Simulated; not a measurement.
The mendelevium ion Md31+, 70 electrons, occupied as [Xe] 4f14 5d2. All-electron calculation, scalar-relativistic Kohn-Sham, PBE, spin-polarised, spherical densities, finite nucleus; open shells are filled with parallel spins first (spin-orbit coupling, left out, can overturn this in heavy ions); Fermi nuclear charge, rms radius 5.89 fm (estimated from 0.836 A^(1/3) + 0.57 fm). Program: a radial shooting solver on a logarithmic mesh with Libxc functionals.

Unscreened Slater integrals over Kohn-Sham orbitals (cm^-1). They are taken over the spin-up orbitals.

integral,value
"F0(5d,5d)",313440
"F2(5d,5d)",166080
"F4(5d,5d)",115230
"F0(5d,5p)",324670
"F2(5d,5p)",171870
"G1(5d,5p)",216830
"G3(5d,5p)",138560
"F0(5d,5s)",337420
"G2(5d,5s)",156580
"F0(5d,4f)",389800
"F2(5d,4f)",119890
"F4(5d,4f)",61254
"G1(5d,4f)",34079
"G3(5d,4f)",37029
"G5(5d,4f)",31527
"F0(5p,5p)",337860
"F2(5p,5p)",181860
"F0(5p,5s)",353000
"G1(5p,5s)",231410
"F0(5p,4f)",412660
"F2(5p,4f)",135920
"G2(5p,4f)",40405
"G4(5p,4f)",38290
"F0(5s,5s)",371690
"F0(5s,4f)",445180
"G3(5s,4f)",51601
"F0(4f,4f)",678830
"F2(4f,4f)",356070
"F4(4f,4f)",231430
"F6(4f,4f)",169020

Derived for the open shells (J is the average intra-shell exchange parameter used in DFT+U). 5d: Racah B = F2/49 - 5 F4/441 = 2083 cm^-1, C = 35 F4/441 = 9145 cm^-1, C/B = 4.39, F4/F2 = 0.694, J = (F2 + F4)/14 = 20090 cm^-1.

The calculation behind this took 0.26 s (wall time) on one thread (processor not recorded).
